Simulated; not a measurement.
Values are calculated unless marked as measured or tabulated.
Problem. The mendelevium ion Md+, configuration [Rn] 5f10.5 6d1.5 7s2 (fractional occupations, a model configuration). Level of theory: Dirac Kohn-Sham, PBEsol, spin-unpolarised, spherical densities, finite nucleus; open shells are shared between the two j in proportion to 2j + 1; Fermi nuclear charge, rms radius 5.89 fm (estimated from 0.836 A^(1/3) + 0.57 fm) (a radial shooting solver on a logarithmic mesh with Libxc functionals). Some entries of the table are withheld. Estimate them.

| orbital | occ. | eigenvalue (eV) | <r> (bohr) | r(max) (bohr) |
|---|---|---|---|---|
| 1s1/2 | 2 | -145741.5 | 0.01182 | 0.006781 |
| 2s1/2 | 2 | -28255.00 | 0.04867 | 0.04185 |
| 2p1/2 | 2 | -27384.31 | 0.03878 | 0.02891 |
| 2p3/2 | 4 | -21229.41 | 0.05031 | 0.03910 |
| 3s1/2 | 2 | -7353.398 | 0.1274 | 0.1189 |
| 3p1/2 | 2 | -6943.923 | 0.1189 | 0.1092 |
| 3p3/2 | 4 | -5491.620 | 0.1395 | 0.1292 |
| 3d3/2 | 4 | -4846.149 | 0.1196 | 0.09855 |
| 3d5/2 | 6 | -4569.229 | 0.1255 | 0.1037 |
| 4s1/2 | 2 | -1985.649 | 0.2746 | 0.2634 |
| 4p1/2 | 2 | -1793.601 | 0.2713 | 0.2583 |
| 4p3/2 | 4 | -1397.440 | 0.3104 | 0.2960 |
| 4d3/2 | 4 | (1) | (2) | 0.2824 |
| 4d5/2 | 6 | (3) | (4) | 0.2927 |
| 4f5/2 | 6 | -624.4275 | 0.2970 | 0.2436 |
| 4f7/2 | 8 | -604.8772 | 0.3023 | 0.2481 |
| 5s1/2 | 2 | -474.8411 | 0.5562 | 0.5343 |
| 5p1/2 | 2 | -394.6448 | 0.5717 | 0.5442 |
| 5p3/2 | 4 | -290.5901 | 0.6530 | 0.6186 |
| 5d3/2 | 4 | -172.9096 | 0.7103 | 0.6527 |
| 5d5/2 | 6 | -157.4532 | 0.7374 | 0.6757 |
| 6s1/2 | 2 | (5) | 1.203 | 1.107 |
| 6p1/2 | 2 | -55.0332 | 1.323 | (6) |
| 6p3/2 | 4 | -37.3710 | 1.574 | (7) |
| 5f5/2 | 4.5 | -26.9764 | 0.9862 | 0.7854 |
| 5f7/2 | 6 | -24.5568 | 1.014 | 0.8011 |
| 7s1/2 | 2 | -12.3410 | 3.095 | 2.734 |
| 6d3/2 | 0.6 | -11.0528 | 2.322 | 1.840 |
| 6d5/2 | 0.9 | -9.9249 | 2.471 | 1.949 |

Solution. 
(1) 4d3/2 eigenvalue (eV): -1094.129
(2) 4d3/2 <r> (bohr): 0.3037
(3) 4d5/2 eigenvalue (eV): -1024.196
(4) 4d5/2 <r> (bohr): 0.3149
(5) 6s1/2 eigenvalue (eV): -80.0105
(6) 6p1/2 r(max) (bohr): 1.189
(7) 6p3/2 r(max) (bohr): 1.393

The calculation behind this took 0.25 s on one thread (processor not recorded).
